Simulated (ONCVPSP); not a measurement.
## Scattering properties, ONCV potential for Cf (Z = 98)

| Quantity | Value |
| --- | --- |
| Element | californium (Cf) |
| Generator | ONCVPSP 4.0.1 |
| Type | optimised norm-conserving Vanderbilt (ONCV) |
| Functional | PBEsol |
| Relativity | scalar-relativistic |
| Frozen core | [Xe] 4f14 5d10 |
| Valence charge | 20 |
| Reference configuration | 5f10 6s2 6p6 7s1.5 (charge +0.5) |
| Partial waves | 6s+7s: rc 2.55 bohr, ncon 4, nbas 7, qcut 6 1/bohr, 2 projectors; 6p: rc 2.70 bohr, ncon 3, nbas 7, qcut 5.8 1/bohr, 1 projector; d scattering state at 0.02 Ha: rc 2.40 bohr, ncon 4, nbas 9, qcut 3.7 1/bohr, 1 projector; 5f: rc 1.20 bohr, ncon 5, nbas 9, qcut 17 1/bohr, 3 projectors, debl 2 Ha |
| Local potential | polynomial inside 1.10 bohr (lpopt 5, dvloc0 0 Ha) |
| Core correction | none |

In the d channel the program set the typed energies aside and used 0.050 Ha.

The phase is arctan(r·R′/R) of the radial function R(r), unwrapped; energies in Ha, scanned from -4 to 5 Ha. A pole is an energy at which the radial function vanishes at the test radius. The pseudo phase is shifted by a multiple of π to meet the all-electron one at the reference energy, and phase errors are pseudo minus all-electron; the curves can meet again beyond the range given. Levels narrower than the energy grid can be missing from the lists of poles. Where the grid stepped over a known ghost or core level, its pole and its step of π were put in at the level’s energy.

A narrow feature of the pseudo curve, probably an extra level, lies near 0.20 Ha in the d channel; the grid steps over it, so the window and error are not given (n/a).

Problem. For each channel, where are the poles, and over which energies does the pseudopotential scatter like the atom?

Solution.

```tsv
channel	radius (bohr)	reference energy (Ha)	poles, all-electron	poles, pseudo	unbroken range about the reference energy with phases within 0.05 rad	phase error 1 Ha above the reference energy (rad)
s	2.59	-0.24	-2.14, 1.85	-2.14, 1.82	below 3.1	-0.001
p	2.75	-1.01	-0.86, 2.53	-3.58, -0.86, 2.21	-3.6 to 0.1	-0.023
d	2.44	0.05	0.93	1.00	n/a	n/a
f	1.22	-0.27	2.13	2.13	the whole range	-0.000
```

Note: ghosts flagged at negative energy: s at -205.6 eV, p at -97.3 eV (a further GHOST(-) flag falls on a real empty level of the atom); GHOST(+) flagged for d at 6.8 eV. A true bound ghost makes a file unfit for plane-wave use.

Phases in the s channel:

```tsv
E (Ha)	all-electron	pseudo
-3.98	1.388	1.388
-3.74	1.378	1.378
-3.50	1.366	1.366
-3.26	1.352	1.352
-3.02	1.332	1.332
-2.78	1.301	1.301
-2.54	1.237	1.237
-2.30	0.692	0.692
-2.06	-1.676	-1.676
-1.82	-1.787	-1.787
-1.58	-1.846	-1.846
-1.34	-1.905	-1.905
-1.10	-1.981	-1.981
-0.86	-2.094	-2.094
-0.62	-2.293	-2.293
-0.38	-2.692	-2.692
-0.14	-3.391	-3.391
0.10	-3.982	-3.982
0.34	-4.280	-4.280
0.58	-4.434	-4.435
0.82	-4.527	-4.528
1.06	-4.590	-4.591
1.30	-4.636	-4.637
1.54	-4.672	-4.675
1.78	-4.704	-4.707
2.02	-4.732	-4.737
2.26	-4.760	-4.767
2.50	-4.788	-4.799
2.74	-4.820	-4.838
2.98	-4.859	-4.890
3.22	-4.910	-4.972
3.46	-4.986	-5.134
3.70	-5.119	-5.604
3.94	-5.415	-6.838
4.18	-6.195	-7.420
4.42	-7.070	-7.605
4.66	-7.415	-7.694
4.90	-7.562	-7.748
```

Cost: the ONCVPSP run behind this took 5.1 s (wall time) on one thread (processor not recorded).
